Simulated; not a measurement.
`[CH3][In]([F])[Br]` + NH₃ → `[NH2][In]([F])[Br]` + CH₄ at 500 K and 1 bar (ligand exchange at the In–C bond).

Isolated molecules relaxed with PBE0-D4/def2-TZVP; ΔE leaves out vibrations. CCSD(T)/CBS adds triple-zeta CCSD(T) − MP2 to the extrapolated MP2 energy (def2 sets, frozen cores). This one scheme is used for every species. Elements past krypton have def2 core potentials. For Br, In outer-core shells are correlated without core-valence functions, which leaves a few kJ/mol of doubt a bond. Scalar relativity is left out up to krypton. Each species was taken in one conformer, which may not be the lowest.

| species | CCSD(T)/CBS energy (Eh) | H − E (kJ/mol) | S (J/(mol·K)) |
| --- | --- | --- | --- |
| `[CH3][In]([F])[Br]` | -2902.87565 | 141.0 | 429.8 |
| NH₃ | -56.50880 | 108.2 | 211.8 |
| `[NH2][In]([F])[Br]` | -2918.92828 | 111.7 | 407.2 |
| CH₄ | -40.46206 | 135.6 | 206.8 |

H − E and S are ideal-gas, rigid-rotor, harmonic terms from PBE0-D4/def2-TZVP, for one conformer and one mirror image of each species. 1 Eh = 2625.50 kJ/mol, R = 8.31446 J/(mol·K).

**Question.** By hand: ΔE, ΔH, ΔS and ΔG.

**Answer.** ΔE = (-2918.92828) + (-40.46206) − (-2902.87565) − (-56.50880) = -0.00589 Eh = -15.5 kJ/mol. Δ(H − E) = 111.7 + 135.6 − 141.0 − 108.2 = -1.9, so ΔH = -17.4 kJ/mol. ΔS = 407.2 + 206.8 − 429.8 − 211.8 = -27.6 J/(mol·K). ΔG = -17.4 − 500 × (-27.6)/1000 = -3.6 kJ/mol.

**Question.** By hand: the equilibrium constant, and the temperature at which ΔG would vanish if ΔH and ΔS stayed fixed.

**Answer.** log₁₀ K = −ΔG/(RT ln 10) = 0.4. ΔG = 0 at ΔH/ΔS = 630 K.

TΔS isn't small against ΔH here. The sign of ΔG lies within the doubt. A doubt of 5 kJ/mol in ΔE shifts log₁₀ K by 0.5 here. Other conformers and mirror images would add mixing entropy, several J/(mol·K) or more a flexible species. Modes under 60 cm⁻¹, often nearly free rotors, make the harmonic entropy too high. These are equilibria of isolated gas molecules and say nothing of rates. Largest T1 diagnostic: 0.013 (customary marks: 0.02 for closed shells, 0.045 for open ones).

Wall-clock times of runs on species here (4 to 7 atoms): PBE0-D4/def2-TZVP relaxation (4 runs), 0.85 to 28 s each; PBE0-D4/def2-TZVP vibrational analysis (4 runs), 1.7 to 82 s each. They ran on 2 to 4 threads of various AMD EPYC and Arm Neoverse processors (where recorded). Some hosts were shared with other jobs. The program was a development build.
